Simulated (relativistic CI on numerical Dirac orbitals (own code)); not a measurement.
**Sensitivity of the levels of Bk LXXII to α and to the nuclear radius**

Method of calculation: Dirac-Coulomb-Breit CI, orbitals from a KLI potential per configuration, derivatives by finite differences, unscaled Slater integrals, QED left out (own radial code, finite nucleus).

Configurations in the expansion (outside the closed core [Ne]): 3s2 3p6 3d8, 3s2 3p5 3d9, 3s2 3p4 3d10, 3s 3p6 3d9, 3p6 3d10, 3s 3p5 3d10, 3s2 3p6 3d7 4s, 3s2 3p6 3d7 4p. Levels of other configurations are missing.

With x = (α/α₀)² − 1 an excitation energy changes as ω = ω₀ + qx; K = 2q/ω₀ is the relative enhancement. Terms are leading LS components, so labels can repeat. The field-shift factor is F = δν/δ⟨r²⟩ for the transition from the lowest level.

Lowest level 3s2 3p6 3d8 3F_4.

| Level | ω₀ (cm⁻¹) | q (cm⁻¹) | F (GHz/fm²) |
| --- | --- | --- | --- |
| 3s2 3p6 3d8 1D_2 | 107486 | 13720 | 0.972 |
| 3s2 3p6 3d8 1S_0 | 352161 | 42630 | 8.61 |
| 3s2 3p6 3d8 3F_3 | 1951037 | 2.052e+06 | 200 |
| 3s2 3p6 3d8 3P_2 | 2063731 | 2.059e+06 | 201 |
| 3s2 3p6 3d8 1G_4 | 2110703 | 2.035e+06 | 203 |
| 3s2 3p6 3d8 3P_1 | 2131685 | 2.078e+06 | 204 |
| 3s2 3p6 3d8 3F_2 | 3984259 | 4.107e+06 | 400 |
| 3s2 3p6 3d8 3P_0 | 4269760 | 4.133e+06 | 406 |
| 3s2 3p5 3d9 3F°_4 | 6213846 | 2.41e+06 | 399 |
| 3s2 3p5 3d9 1D°_2 | 6333928 | 2.429e+06 | 399 |
| 3s2 3p5 3d9 3D°_3 | 6520388 | 2.443e+06 | 408 |
| 3s2 3p5 3d9 1P°_1 | 6648002 | 2.459e+06 | 378 |
| 3s2 3p5 3d9 3D°_2 | 8340818 | 4.471e+06 | 602 |
| 3s2 3p5 3d9 3P°_0 | 8437397 | 4.494e+06 | 601 |
| 3s2 3p5 3d9 3F°_3 | 8444748 | 4.468e+06 | 595 |
| 3s2 3p5 3d9 3P°_1 | 8447444 | 4.479e+06 | 601 |
| 3s2 3p4 3d10 3P_2 | 12805063 | 4.859e+06 | 739 |
| 3s2 3p4 3d10 1S_0 | 13049871 | 4.872e+06 | 772 |
| 3s2 3p5 3d9 3P°_2 | 16428134 | 1.723e+07 | -9170 |
| 3s2 3p5 3d9 3F°_3 | 16495382 | 1.722e+07 | -9160 |
| 3s2 3p5 3d9 3F°_2 | 18191450 | 1.922e+07 | -8930 |
| 3s2 3p5 3d9 3D°_1 | 18588646 | 1.934e+07 | -9040 |
| 3s 3p6 3d9 3D_3 | 19465904 | 1.82e+07 | -71900 |

At this charge energies of transitions that change n are usually good to better than 1 %, and those within a shell (Δn = 0) to a few per cent.

(1) Which transition from the lowest level has the largest |K|?

Results:

(1) 3s2 3p5 3d9 3F°_2 at 18191450 cm⁻¹, K = 2.11.
